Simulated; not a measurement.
Input: A basis named .json is the Basis Set Exchange file of that set.

Input:
```yaml
crystal:
  periodic: [false, false, false]
  atoms:
    - {symbol: B, position_ang: [0.61577597, 0.42487701, 0.03058209]}
    - {symbol: N, position_ang: [-0.49557235, -0.32902578, -0.02413851]}
    - {symbol: H, position_ang: [1.77140185, 0.01022503, 0.04350638]}
    - {symbol: H, position_ang: [-1.38127524, 0.16857038, -0.02744730]}
basis:
  gaussian:
    orbitals: def2-QZVPP.json
hamiltonian:
  xc: {name: PBE0}
total_charge: -1
magnetization: {spin_polarized: true, initial_magnetization: 1}
```

What final total energy does it print?

-80.69504 Eh (PBE0/def2-QZVPP). The basis has 174 functions.
